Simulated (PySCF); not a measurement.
# Correlation energy of Li⁻ (lithium, charge -1)

[He] 2s2, closed-shell 1S. Calculation: PySCF 2.14, in aug-cc-pVDZ; the non-relativistic Hamiltonian (point nucleus). Frozen: 1s2; 2 electrons correlated.

With two correlated electrons CCSD is exact within the correlated space (frozen core and kept virtual orbitals).

```csv
level,correlation energy (mhartree)
CCSD,-26.80
```

Diagnostics: T1 = 0.046, D1 = 0.0651, largest double amplitude 0.160.

T1 exceeds 0.03, a sign that the reference determinant is poor. A double-excitation amplitude exceeds 0.15, a sign of near-degeneracy.

Cost of the coupled-cluster step: roughly 0.06 core-seconds, for 2 correlated electrons.

Iterations:

```
CC2 = 0
CCSD nocc = 1, nmo = 22
frozen orbitals [0]
max_cycle = 100
direct = 0
conv_tol = 1e-08
conv_tol_normt = 1e-06
diis_space = 8
diis_start_cycle = 0
Init t2, MP2 energy = -7.44342388487222  E_corr(MP2) -0.0160361269903019
Init E_corr(CCSD) = -0.0160361269903662
cycle = 1  E_corr(CCSD) = -0.0209659865725957  dE = -0.00492985958  norm(t1,t2) = 0.0784722
cycle = 2  E_corr(CCSD) = -0.0233952574270068  dE = -0.00242927085  norm(t1,t2) = 0.0434611
cycle = 3  E_corr(CCSD) = -0.0265693448128205  dE = -0.00317408739  norm(t1,t2) = 0.0265374
cycle = 4  E_corr(CCSD) = -0.026723374346715  dE = -0.000154029534  norm(t1,t2) = 0.00543491
cycle = 5  E_corr(CCSD) = -0.0268999763485499  dE = -0.000176602002  norm(t1,t2) = 0.00212609
cycle = 6  E_corr(CCSD) = -0.0267904235739054  dE = 0.000109552775  norm(t1,t2) = 0.000933432
cycle = 7  E_corr(CCSD) = -0.0267961226757512  dE = -5.69910185e-06  norm(t1,t2) = 0.000250836
cycle = 8  E_corr(CCSD) = -0.0268064342031606  dE = -1.03115274e-05  norm(t1,t2) = 0.000114356
cycle = 9  E_corr(CCSD) = -0.0268040683442905  dE = 2.36585887e-06  norm(t1,t2) = 2.78901e-05
cycle = 10  E_corr(CCSD) = -0.0268042656637184  dE = -1.97319428e-07  norm(t1,t2) = 6.24865e-06
cycle = 11  E_corr(CCSD) = -0.0268041058692014  dE = 1.59794517e-07  norm(t1,t2) = 2.1575e-06
cycle = 12  E_corr(CCSD) = -0.026804085434899  dE = 2.04343024e-08  norm(t1,t2) = 2.63311e-07
cycle = 13  E_corr(CCSD) = -0.0268040865983992  dE = -1.16350019e-09  norm(t1,t2) = 6.26522e-08
CCSD converged
E(CCSD) = -7.454191844480317  E_corr = -0.02680408659839917
```
